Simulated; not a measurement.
Reaction (cleavage of the Ge–Si bond): `CO[SiH2][GeH3]` + `[NH2][GeH3]` → `[GeH3][NH][GeH3]` + `CO[SiH3]`

Isolated molecules relaxed with PBE0-D4/def2-TZVP; ΔE leaves out vibrations. CBS: MP2 limit from def2 TZ/QZ plus the TZ coupled-cluster correction, frozen cores. For Ge outer-core shells are correlated without core-valence functions, which leaves a few kJ/mol of doubt a bond. Scalar relativity is left out up to krypton. One conformer a species, not always the lowest.

| species | MP2/def2-QZVPP energy (Eh) |
| --- | --- |
| `CO[SiH2][GeH3]` | -2482.93763 |
| `[NH2][GeH3]` | -2133.56701 |
| `[GeH3][NH][GeH3]` | -4210.66380 |
| `CO[SiH3]` | -405.84195 |

Problem. Work out ΔE.

Solution. ΔE = (-4210.66380) + (-405.84195) − (-2482.93763) − (-2133.56701) = -0.00111 Eh = -0.03 eV. CCSD(T)/CBS gives +0.05 eV.

Problem. What do rigid-rotor, harmonic-oscillator terms from PBE0-D4/def2-TZVP frequencies (298.15 K, 1 bar) make of the CCSD(T)/CBS value? (Best estimate.)

Solution. The program gave: ΔZPE = -0.06 eV, ΔH = -0.02 eV, ΔS = -1 J/(mol·K), ΔG = -0.01 eV.

Largest T1 diagnostic among the species: 0.012.

From PBE to PBE0 (25 % exact exchange), in def2-TZVPP and without D4, ΔE moves by −0.06 eV. In def2-TZVPP, CCSD(T) changes the Hartree–Fock value by +0.14 eV (the triples alone add +0.01 eV) and MP2 changes it by +0.08 eV. Leaving LDA and LC-ωPBE aside and taking each functional with its dispersion term where it has one, the values, not all of them listed here, spread over 0.22 eV, from BHLYP-D4 to PBE-D4.

Wall-clock times of runs on species here (7 to 12 atoms): PBE-D4/def2-TZVPP single point (4 runs), 1.2 to 2.8 s each; BHLYP-D4/def2-TZVPP single point (4 runs), 1.4 to 3.8 s each; MP2/def2-QZVPP single point (4 runs), 9 to 29 s each; PBE0-D4/def2-TZVP vibrational analysis (4 runs), 38 s to 2.8 min each. They ran on 2 to 4 threads of Arm Neoverse V1 (where recorded). Some hosts were shared with other jobs. The program was a development build.
